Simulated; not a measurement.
Results of a calculation; reference values are marked as such.
Cm IV, 93 electrons, occupied as [Xe] 4f14 5d10 5f7 6s1 6p6 6d1 (not the ground configuration).

Level of theory: non-relativistic Kohn-Sham, SOGGA, spin-polarised, spherical densities, point nucleus; open shells are filled with parallel spins first (spin-orbit coupling, left out, can overturn this in heavy ions); relativity is left out, which matters for an element this heavy (a radial shooting solver on a logarithmic mesh with Libxc functionals).

Energy parts (eV):
total: -772486.75
kinetic: 772340.06
electron-nucleus: -1830223.56
Hartree: 297914.00
exchange-correlation: -12517.25

Orbitals (lengths in bohr, moments of r in powers of bohr; <r^-3> diverges for s and p1/2):
[
 {"orbital": "1s up", "occ.": "1", "eigenvalue (eV)": "-109746.8", "<r^-3>": "-"},
 {"orbital": "1s down", "occ.": "1", "eigenvalue (eV)": "-109746.8", "<r^-3>": "-"},
 {"orbital": "2s up", "occ.": "1", "eigenvalue (eV)": "-19223.73", "<r^-3>": "-"},
 {"orbital": "2s down", "occ.": "1", "eigenvalue (eV)": "-19223.57", "<r^-3>": "-"},
 {"orbital": "2p up", "occ.": "3", "eigenvalue (eV)": "-18628.79", "<r^-3>": "32130"},
 {"orbital": "2p down", "occ.": "3", "eigenvalue (eV)": "-18628.68", "<r^-3>": "32130"},
 {"orbital": "3s up", "occ.": "1", "eigenvalue (eV)": "-4933.137", "<r^-3>": "-"},
 {"orbital": "3s down", "occ.": "1", "eigenvalue (eV)": "-4931.887", "<r^-3>": "-"},
 {"orbital": "3p up", "occ.": "3", "eigenvalue (eV)": "-4639.041", "<r^-3>": "7341"},
 {"orbital": "3p down", "occ.": "3", "eigenvalue (eV)": "-4637.885", "<r^-3>": "7342"},
 {"orbital": "3d up", "occ.": "5", "eigenvalue (eV)": "-4088.952", "<r^-3>": "1342"},
 {"orbital": "3d down", "occ.": "5", "eigenvalue (eV)": "-4088.073", "<r^-3>": "1343"},
 {"orbital": "4s up", "occ.": "1", "eigenvalue (eV)": "-1292.017", "<r^-3>": "-"},
 {"orbital": "4s down", "occ.": "1", "eigenvalue (eV)": "-1291.412", "<r^-3>": "-"},
 {"orbital": "4p up", "occ.": "3", "eigenvalue (eV)": "-1154.203", "<r^-3>": "1935"},
 {"orbital": "4p down", "occ.": "3", "eigenvalue (eV)": "-1153.564", "<r^-3>": "1935"},
 {"orbital": "4d up", "occ.": "5", "eigenvalue (eV)": "-896.5416", "<r^-3>": "326.9"},
 {"orbital": "4d down", "occ.": "5", "eigenvalue (eV)": "-895.8054", "<r^-3>": "326.9"},
 {"orbital": "4f up", "occ.": "7", "eigenvalue (eV)": "-537.8638", "<r^-3>": "86.22"},
 {"orbital": "4f down", "occ.": "7", "eigenvalue (eV)": "-536.8055", "<r^-3>": "86.23"},
 {"orbital": "5s up", "occ.": "1", "eigenvalue (eV)": "-305.9009", "<r^-3>": "-"},
 {"orbital": "5s down", "occ.": "1", "eigenvalue (eV)": "-301.6256", "<r^-3>": "-"},
 {"orbital": "5p up", "occ.": "3", "eigenvalue (eV)": "-251.0778", "<r^-3>": "478.5"},
 {"orbital": "5p down", "occ.": "3", "eigenvalue (eV)": "-246.6157", "<r^-3>": "483.2"},
 {"orbital": "5d up", "occ.": "5", "eigenvalue (eV)": "-154.3934", "<r^-3>": "68.20"},
 {"orbital": "5d down", "occ.": "5", "eigenvalue (eV)": "-149.5471", "<r^-3>": "69.06"},
 {"orbital": "5f up", "occ.": "7", "eigenvalue (eV)": "-42.4650", "<r^-3>": "10.14"},
 {"orbital": "5f down", "occ.": "0", "eigenvalue (eV)": "-37.3249", "<r^-3>": "10.10"},
 {"orbital": "6s up", "occ.": "1", "eigenvalue (eV)": "-66.0269", "<r^-3>": "-"},
 {"orbital": "6s down", "occ.": "0", "eigenvalue (eV)": "-61.7453", "<r^-3>": "-"},
 {"orbital": "6p up", "occ.": "3", "eigenvalue (eV)": "-50.0185", "<r^-3>": "81.96"},
 {"orbital": "6p down", "occ.": "3", "eigenvalue (eV)": "-46.2879", "<r^-3>": "76.07"},
 {"orbital": "6d up", "occ.": "1", "eigenvalue (eV)": "-26.3978", "<r^-3>": "7.641"},
 {"orbital": "6d down", "occ.": "0", "eigenvalue (eV)": "-23.9930", "<r^-3>": "6.617"},
 {"orbital": "7s up", "occ.": "0", "eigenvalue (eV)": "-21.0082", "<r^-3>": "-"},
 {"orbital": "7s down", "occ.": "0", "eigenvalue (eV)": "-19.7383", "<r^-3>": "-"},
 {"orbital": "7p up", "occ.": "0", "eigenvalue (eV)": "-16.8361", "<r^-3>": "15.51"}
]

The highest occupied level is 6d up at -26.398 eV. The configuration is held as typed, so some empty levels lie below it. The electron density at the nucleus is 6.391e+05 e/bohr^3. Spin moment in Bohr magnetons: 9. The density falls to 0.001 e/bohr^3 at r = 3.67 bohr.

Timing: the calculation behind this needed 0.3 s on one thread (processor not recorded).
